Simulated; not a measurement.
Reactions of C$_{3}$H$_{5}$FGe, SMILES `C#[C][GeH]([CH3])[F]`.

Program: an electronic-structure code. Geometries: PBE0-D4/def2-TZVP. ΔE: electronic, gas phase. CBS: MP2 limit from def2 TZ/QZ plus the TZ coupled-cluster correction, frozen cores. This one scheme is used for every species. DFT in def2-TZVPP. No spin–orbit coupling; open shells (•) take unrestricted orbitals. For Br, Ge, Se outer-core shells are correlated without core-valence functions, which leaves a few kJ/mol of doubt a bond. Scalar relativity is left out up to krypton. One conformer a species, not always the lowest.

```
                                                          reaction  r2SCAN-D4 (eV)  CCSD(T)/CBS(def2) (eV)
              `C#[C][GeH]([CH3])[F]` → `[CH3]`• + `C#[C][GeH][F]`•            3.49                    3.91
`C#[C][GeH]([CH3])[F]` + H₂Se → `[CH3][GeH]([F])[SeH]` + acetylene           -0.49                   -0.46
`C#[C][GeH]([CH3])[F]` + `COB(N)O` → `COB(N)OC` + `C#[C][GeH2][F]`            1.03                    1.07
  `C#[C][GeH]([CH3])[F]` + HBr → `[CH3][GeH]([F])[Br]` + acetylene           -0.75                   -0.71
                    `C#[C][GeH]([CH3])[F]` → `F[CH]1C=[CH][GeH2]1`            1.35                    1.51
     `C#[C][GeH]([CH3])[F]` → `C#[C][GeH2][F]` + `[CH2]` (triplet)            4.75                    4.99
            `C#[C][GeH]([CH3])[F]` + H₂ → `C#[C][GeH2][CH3]` + H–F            0.57                    0.45
  `C#[C][GeH]([CH3])[F]` + `CNCN` → `C#CN(C)CN` + `[CH3][GeH2][F]`            0.47                    0.64
              `C#[C][GeH]([CH3])[F]` + H₂ → `C#[C][GeH2][F]` + CH₄           -0.24                   -0.22
               `C#[C][GeH]([CH3])[F]` → acetylene + `[CH3][Ge][F]`            1.41                    1.32
```

Largest T1 diagnostic: 0.019, for `C#[C][GeH][F]`•.

Wall times of runs on species here (2 to 14 atoms): PBE0-D4/def2-TZVPP single point (21 runs), 0.05 to 3.9 s each; r2SCAN-D4/def2-TZVPP single point (21 runs), 0.2 to 6.5 s each; PBE0-D4/def2-TZVP relaxation (21 runs), 0.15 to 76 s each; CCSD(T)/def2-TZVPP single point (21 runs), 0.1 s to 16 min each; PBE0-D4/def2-TZVP vibrational analysis (20 runs), 0.15 s to 3.3 min each. They ran on 2 to 8 threads of various AMD EPYC and Arm Neoverse processors (where recorded). Some hosts were shared with other jobs. The program was a development build.
